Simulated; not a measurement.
All-electron atom: the krypton ion Kr7+ in [Ar] 3d10 5s1 (not the ground configuration). Calculated with a radial shooting solver on a logarithmic mesh with Libxc functionals: non-relativistic Kohn-Sham, B86b exchange with PBE correlation, spin-unpolarised, spherical densities, point nucleus.

Unscreened Slater integrals over Kohn-Sham orbitals (eV).

F0(5s,5s): 9.5903
F0(5s,3d): 13.024
G2(5s,3d): 0.59728
F0(5s,3p): 13.021
G1(5s,3p): 0.56471
F0(5s,3s): 13.022
G0(5s,3s): 0.41033
F0(3d,3d): 45.967
F2(3d,3d): 22.283
F4(3d,3d): 14.076
F0(3d,3p): 45.398
F2(3d,3p): 21.908
G1(3d,3p): 26.171
G3(3d,3p): 16.380
F0(3d,3s): 45.424
G2(3d,3s): 19.760
F0(3p,3p): 45.347
F2(3p,3p): 22.832
F0(3p,3s): 45.364
G1(3p,3s): 29.972
F0(3s,3s): 45.441

Cost: the run behind this took 0.05 s of wall time on one thread (processor not recorded).
